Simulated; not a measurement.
Pd II, 45 electrons, occupied as [Ar] 3d10 4s2 4p5 4d10 (not the ground configuration). Method: Dirac Kohn-Sham, BP86, spin-unpolarised, spherical densities, finite nucleus; open shells fill j = l - 1/2 first; Fermi nuclear charge, rms radius 4.5318 fm; computed with a radial shooting solver on a logarithmic mesh with Libxc functionals.

Spin-orbit splittings of the eigenvalues, e(l+1/2) - e(l-1/2), with zeta = 2 splitting/(2l+1) and mean radii in bohr:

shell,occ.,splitting (eV),zeta (eV),<r> j=l-1/2,<r> j=l+1/2
2p,6,159.5,106.3,0.1171,0.1221
3p,6,27.80,18.53,0.3711,0.3819
3d,10,5.542,2.217,0.3555,0.3590
4p,5,4.518,3.012,1.014,1.045
4d,10,0.4990,0.1996,1.421,1.442
5p,0,0.2652,0.1768,3.644,3.766

Cost: the run behind this took 0.11 s on one thread (processor not recorded).
